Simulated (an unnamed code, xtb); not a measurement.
Species: sum formula BNH5 (charge +1, singlet). It need not be the lowest isomer of its formula. SMILES: [NH3+]B

Atoms: B1, N2, H3, H4, H5, H6, H7. Bonds: B1-N2, B1-H3, B1-H4, N2-H5, N2-H6, N2-H7.

Optimised bond lengths (Å) and angles (degrees) at several levels: GFN1-xTB with xtb; GFN2-xTB with xtb; HF/def2-TZVP with the unnamed code; r2SCAN/def2-TZVP with the unnamed code; MP2/def2-TZVP with the unnamed code.

```json
[
 {"coordinate": "B1-N2", "GFN1-xTB": "1.537", "GFN2-xTB": "1.507", "HF/def2-TZVP": "___", "r2SCAN/def2-TZVP": "1.549", "MP2/def2-TZVP": "1.554"},
 {"coordinate": "B1-H3", "GFN1-xTB": "1.172", "GFN2-xTB": "1.164", "HF/def2-TZVP": "___", "r2SCAN/def2-TZVP": "1.180", "MP2/def2-TZVP": "1.177"},
 {"coordinate": "N2-H5", "GFN1-xTB": "1.017", "GFN2-xTB": "1.027", "HF/def2-TZVP": "___", "r2SCAN/def2-TZVP": "1.024", "MP2/def2-TZVP": "1.024"},
 {"coordinate": "N2-H6", "GFN1-xTB": "1.018", "GFN2-xTB": "1.028", "HF/def2-TZVP": "___", "r2SCAN/def2-TZVP": "1.025", "MP2/def2-TZVP": "1.025"},
 {"coordinate": "N2-H7", "GFN1-xTB": "1.020", "GFN2-xTB": "1.031", "HF/def2-TZVP": "___", "r2SCAN/def2-TZVP": "1.031", "MP2/def2-TZVP": "1.031"},
 {"coordinate": "N2-B1-H3", "GFN1-xTB": "115.6", "GFN2-xTB": "117.9", "HF/def2-TZVP": "115.6", "r2SCAN/def2-TZVP": "115.3", "MP2/def2-TZVP": "115.3"},
 {"coordinate": "N2-B1-H4", "GFN1-xTB": "115.9", "GFN2-xTB": "118.4", "HF/def2-TZVP": "115.9", "r2SCAN/def2-TZVP": "115.7", "MP2/def2-TZVP": "115.7"}
]
```

What belongs in the gaps?


- B1-N2, HF/def2-TZVP: 1.552
- B1-H3, HF/def2-TZVP: 1.173
- N2-H5, HF/def2-TZVP: 1.010
- N2-H6, HF/def2-TZVP: 1.010
- N2-H7, HF/def2-TZVP: 1.015
